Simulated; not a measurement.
Values are calculated unless marked as measured or tabulated.
Pd II, 45 electrons, occupied as [Ar] 3d10 4s1.5 4p6 4d9 5d0.5 (fractional occupations, a model configuration). Level of theory: Dirac Kohn-Sham, RPBE, spin-unpolarised, spherical densities, finite nucleus; open shells fill j = l - 1/2 first; Fermi nuclear charge, rms radius 4.5318 fm (a radial shooting solver on a logarithmic mesh with Libxc functionals).

X-ray form factor f0, the Fourier transform of the density (f0(0) = 45):

sin(theta)/lambda (1/angstrom),f0 (electrons)
0.05,44.094
0.1,42.217
0.15,39.813
0.2,37.050
0.25,34.221
0.3,31.544
0.4,27.017
0.5,23.658
0.6,21.200
0.8,17.712
1,14.891
1.25,11.765
1.5,9.288
2,6.463

Run time: the run behind this took 0.2 s on one thread (processor not recorded).
